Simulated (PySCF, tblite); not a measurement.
C₄H₁₀AsB.
Atom-mapped SMILES: `[BH2:1][C@@H:2]1[CH2:3][CH2:4][CH2:5][AsH:6]1` (hydrogens: H7, H8 on B1; H9 on C2; H10, H11 on C3; H12, H13 on C4; H14, H15 on C5; H16 on As6)

Jobs on this species (16 atoms, 72 electrons) with PySCF (density fitting) and tblite. Hardware of each: one thread of an Intel Xeon at 2.50 GHz, shared host. The host was shared with other jobs, so the times are rough.

Task: Rank these jobs by wall time, shortest first.
A. PBE0/pcSseg-1, IEF-PCM chloroform; shieldings, ring-centre shieldings; 176 basis functions
C. PBE0-D3(BJ)/def2-SVP, grid level 1; geometry optimisation from a GFN2-xTB start shaken at random; 152 basis functions
D. CAM-B3LYP/def2-SVPD, IEF-PCM acetonitrile; 6 singlets by full TDDFT, polarisability; 218 basis functions

Result: A (63 s), D (1.8 min), C (3.6 min).

All jobs:

| level and settings | work | basis functions | SCF cycles | wall time |
| --- | --- | --- | --- | --- |
| GFN2-xTB | Hessian by finite differences | – | – | – |
| GFN2-xTB | L-BFGS relaxation | – | – | – |
| PBE0/pcSseg-1, IEF-PCM chloroform | shieldings, ring-centre shieldings | 176 | 11 | 63 s |
| PBE0/pcSseg-1 | shieldings, ring-centre shieldings, charges and field gradients | 176 | 12 | 69 s |
| PBE0/pcSseg-1, IEF-PCM acetonitrile | shieldings, ring-centre shieldings, charges and field gradients | 176 | 11 | 73 s |
| CAM-B3LYP/def2-SVPD, IEF-PCM acetonitrile | 6 singlets by full TDDFT, polarisability | 218 | 11 | 1.8 min |
| B3LYP/pcJ-1 | spin–spin couplings from 15 perturbed nuclei, spin–dipole term for 1 of them | 276 | 12 | 2.9 min |
| delta-SCF UKS SCAN, pcX-2 on the ionised atom, pcseg-1 elsewhere, spin-free X2C | ΔSCF core ionisation, 5 holes | 178 | 86 | 3.3 min |
| PBE0-D3(BJ)/def2-SVP, grid level 1 | geometry optimisation from a GFN2-xTB start shaken at random | 152 | 53 | 3.6 min |
